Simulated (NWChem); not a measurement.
System: C2H8BFO; SMILES of its parts BF.COC

NWChem input:

```
start job
memory heap 200 mb stack 900 mb global 1100 mb
geometry units angstroms noautoz
  B      0.803535    -0.998996     0.246849
  H      0.855709    -0.814027     1.443901
  H      1.824827    -0.898671    -0.388921
  F     -0.070511    -1.977899    -0.158328
  C      0.745250     1.641170    -0.008339
  O     -0.004011     0.449354    -0.282294
  C     -1.378349     0.527074     0.135723
  H      0.783308     1.829565     1.070858
  H      1.749939     1.468491    -0.393310
  H      0.276709     2.482917    -0.526740
  H     -1.872779     1.328283    -0.421419
  H     -1.434866     0.715393     1.214442
  H     -1.816620    -0.440039    -0.101090
end
basis spherical
  * library def2-svp
end
dft
  xc xwpbe 0.80 cpbe96 1.0 hfexch 1.00
  cam 0.2 cam_alpha 0.2 cam_beta 0.8
  iterations 150
  mulliken
end
task dft energy
```

NWChem printed, in part:

```
             Northwest Computational Chemistry Package (NWChem) 7.3.0
             --------------------------------------------------------

 C1  symmetry detected

                             Geometry "geometry" -> ""
                             -------------------------

 Output coordinates in angstroms (scale by  1.889725989 to convert to a.u.)

  No.       Tag          Charge          X              Y              Z
 ---- ---------------- ---------- -------------- -------------- --------------
    1 B                    5.0000     0.79780520    -0.98971576     0.25422065
    2 H                    1.0000     0.84775561    -0.79293330     1.44948245
    3 H                    1.0000     1.82164300    -0.90301947    -0.37945581
    4 F                    9.0000    -0.08190185    -1.96655577    -0.14361723
    5 C                    6.0000     0.75882438     1.64805722    -0.02796502
    6 O                    8.0000     0.00201656     0.45878398    -0.29204806
    7 C                    6.0000    -1.37296528     0.55037122     0.12101400
    8 H                    1.0000     0.79503001     1.84716376     1.04937104
    9 H                    1.0000     1.76340348     1.46444104    -0.40813162
   10 H                    1.0000     0.29773687     2.48773787    -0.55630486
   11 H                    1.0000    -1.86011191     1.34930350    -0.44573062
   12 H                    1.0000    -1.43133104     0.75005859     1.19758787
   13 H                    1.0000    -1.81732248    -0.41601368    -0.10727601

 Effective nuclear repulsion energy (a.u.)     190.0875581126

  pbe96 is a nonlocal functional; adding pw91lda local functional.

                                 NWChem DFT Module
                                 -----------------

 Summary of "ao basis" -> "ao basis" (spherical)
 ------------------------------------------------------------------------------
       Tag                 Description            Shells   Functions and Types
 ---------------- ------------------------------  ------  ---------------------
 B                          def2-svp                 6       14   3s2p1d
 H                          def2-svp                 3        5   2s1p
 F                          def2-svp                 6       14   3s2p1d
 C                          def2-svp                 6       14   3s2p1d
 O                          def2-svp                 6       14   3s2p1d

            General Information
            -------------------
          SCF calculation type: DFT
          Wavefunction type:  closed shell.
          No. of atoms     :    13
          No. of electrons :    42
           Alpha electrons :    21
            Beta electrons :    21
          Charge           :     0
          Spin multiplicity:     1
          Use of symmetry is: off; symmetry adaption is: off
          Maximum number of iterations: 150
          AO basis - number of functions:   110
                     number of shells:    54
          Convergence on energy requested:  1.00D-06
          Convergence on density requested:  1.00D-05
          Convergence on gradient requested:  5.00D-04

              XC Information
              --------------
                     Hartree-Fock (Exact) Exchange  1.000
                     LC-wPBE(h)Exchange Functional  0.800
            Perdew 1991 LDA Correlation Functional  1.000 local
           PerdewBurkeErnz. Correlation Functional  1.000 non-local

           Range-Separation Parameters
           ---------------------------
           Alpha           :  0.20
           Beta            :  0.80
           Gamma           :  0.20
           Short-Range HF  :     F

             Grid Information
             ----------------
          Grid used for XC integration:  medium
          Radial quadrature: Mura-Knowles
          Angular quadrature: Lebedev.
          Tag              B.-S. Rad. Rad. Pts. Rad. Cut. Ang. Pts.
          ---              ---------- --------- --------- ---------
          B                   0.85       49          10.0       434
          H                   0.35       45          11.0       434
          F                   0.50       49          11.0       434
          C                   0.70       49          10.0       434
          O                   0.60       49           7.0       434
          Grid pruning is: on
          Number of quadrature shells:   605
          Spatial weights used:  Erf1

      Superposition of Atomic Density Guess
      -------------------------------------

 Sum of atomic energies:        -277.73151302

      Non-variational initial energy
      ------------------------------

 Total energy =    -280.094550
 1-e energy   =    -756.435743
 2-e energy   =     286.253634
 HOMO         =      -0.352910
 LUMO         =       0.082864

     ---------------------------------------------
      Total Density - Mulliken Population Analysis
     ---------------------------------------------

    Atom       Charge   Shell Charges
 -----------   ------   -------------------------------------------------------
    1 B    5     4.58   1.99  0.83  0.22  1.17  0.26  0.11
    2 H    1     1.13   0.75  0.37  0.01
    3 H    1     1.14   0.75  0.38  0.01
    4 F    9     9.44   1.99  1.15  0.74  3.52  2.03  0.00
    5 C    6     5.85   1.99  0.93  0.20  1.84  0.85  0.04
    6 O    8     8.48   1.99  1.07  0.68  2.85  1.88  0.01
    7 C    6     5.86   1.99  0.93  0.20  1.84  0.86  0.04
    8 H    1     0.93   0.69  0.22  0.02
    9 H    1     0.92   0.69  0.21  0.02
   10 H    1     0.92   0.69  0.21  0.02
   11 H    1     0.92   0.69  0.21  0.02
   12 H    1     0.93   0.69  0.22  0.02
   13 H    1     0.91   0.69  0.20  0.02

[...]
```

Level: LRC-wPBEh/def2-SVP. Coordinates come from a B3LYP/6-31G* (spherical d) optimisation.
